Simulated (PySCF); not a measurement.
Molfile (atoms numbered from 1):
```
C5H8Si
     RDKit          3D

 14 14  0  0  0  0  0  0  0  0999 V2000
    2.1903   -0.0666    0.5336 C   0  0  0  0  0  0  0  0  0  0  0  0
    0.3934   -0.0875    1.0788 Si  0  0  0  0  0  4  0  0  0  0  0  0
   -0.6384    1.3567    0.4674 C   0  0  0  0  0  0  0  0  0  0  0  0
   -1.6284    0.8392   -0.2907 C   0  0  0  0  0  0  0  0  0  0  0  0
   -1.6565   -0.6336   -0.4466 C   0  0  0  0  0  0  0  0  0  0  0  0
   -0.6875   -1.3329    0.1811 C   0  0  0  0  0  0  0  0  0  0  0  0
    2.2585    0.0659   -0.5564 H   0  0  0  0  0  0  0  0  0  0  0  0
    2.6875   -1.0117    0.8019 H   0  0  0  0  0  0  0  0  0  0  0  0
    2.7390    0.7554    1.0188 H   0  0  0  0  0  0  0  0  0  0  0  0
    0.3211   -0.2467    2.5670 H   0  0  0  0  0  0  0  0  0  0  0  0
   -0.5363    2.4308    0.6364 H   0  0  0  0  0  0  0  0  0  0  0  0
   -2.3936    1.4484   -0.7856 H   0  0  0  0  0  0  0  0  0  0  0  0
   -2.4437   -1.0970   -1.0527 H   0  0  0  0  0  0  0  0  0  0  0  0
   -0.6283   -2.4221    0.1258 H   0  0  0  0  0  0  0  0  0  0  0  0
  1  2  1  0
  2  3  1  0
  3  4  2  0
  4  5  1  0
  5  6  2  0
  6  2  1  0
  1  7  1  0
  1  8  1  0
  1  9  1  0
  2 10  1  0
  3 11  1  0
  4 12  1  0
  5 13  1  0
  6 14  1  0
M  END
```

PySCF 2.14 calculation with σ from GIAO-PBE0/pcSseg-1 and geometry from PBE0-D3(BJ)/def2-SVP; no solvent model, fast rotation and ring inversion assumed for equivalent nuclei, one conformer, relativity neglected.

Chemical shifts δ = σref − σ; 13C, 1H, 29Si vs TMS, all at this level.

```tsv
atoms	nucleus	count	δ (ppm)
C1	13C	1	-6.6
C3/C6	13C	2	?
Si2	29Si	1	?
C4/C5	13C	2	156.8
H10	1H	1	4.70
H12/H13	1H	2	7.13
H11/H14	1H	2	6.34
H7/H8/H9	1H	3	0.32
```

Task: Estimate the values marked ?.

Result: 
- C3/C6: 137.9 ppm, alkene CH; as expected for a trigonal carbon in a double bond
- Si2: -15.0 ppm, silicon bonded to 3 C, H, in a 5-membered ring

Shifts are as computed. Against solution values, carbons near 30 ppm lie about +2 ppm off and those near 130 ppm about +5 ppm. Of 1313 compounds with measured shifts, 239 miss one by over three times the rms of a fit or turn the order of signals round; such compounds aren't used in these exercises.

Timing: the PBE0/pcSseg-1 NMR shielding run behind this (14 atoms in its input) took 20 s on one thread of Arm Neoverse V1, with a peak memory of 0.86 GiB. The host was shared with other jobs, which can slow a run.
